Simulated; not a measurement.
Mn17+, 8 electrons, occupied as [He] 2s1 2p4 3s1 (not the ground configuration).

Method: non-relativistic Kohn-Sham, PBE, spin-polarised, spherical densities, point nucleus; open shells are filled with parallel spins first; computed with a radial shooting solver on a logarithmic mesh with Libxc functionals.

Energy parts (eV):
| part | energy |
|---|---|
| total | -25299.659 |
| kinetic | 25293.530 |
| electron-nucleus | -53682.249 |
| Hartree | 3931.083 |
| exchange-correlation | -842.023 |

Orbitals (lengths in bohr, moments of r in powers of bohr; <r^-3> diverges for s and p1/2):
orbital,occ.,eigenvalue (eV),<r^4>,<r^2>,<r^-3>,<r>
1s up,1,-7181.630,0.00006497,0.005053,-,0.06141
1s down,1,-7167.417,0.00006460,0.005041,-,0.06135
2s up,1,-1411.992,0.01166,0.08328,-,0.2666
2s down,0,-1382.236,0.01200,0.08438,-,0.2683
2p up,3,-1331.229,0.008004,0.06434,465.2,0.2304
2p down,1,-1300.263,0.008254,0.06517,463.5,0.2316
3s up,1,-555.7925,0.3304,0.4774,-,0.6486
3s down,0,-541.0623,0.3379,0.4820,-,0.6514
3p up,0,-529.5228,0.3039,0.4497,113.1,0.6253
3p down,0,-515.1308,0.3108,0.4541,113.8,0.6279
4s up,0,-293.6985,3.574,1.618,-,1.200

The highest occupied level is 3s up at -555.79 eV. The configuration is held as typed, so some empty levels lie below it. The spin density at the nucleus is 605.7 e/bohr^3 (1s -4.3, 2s 489.6, 3s 120.4), a Fermi contact field of 3.18e+04 T.

Time and hardware: the calculation behind this took 0.07 s of wall time on one thread (processor not recorded).
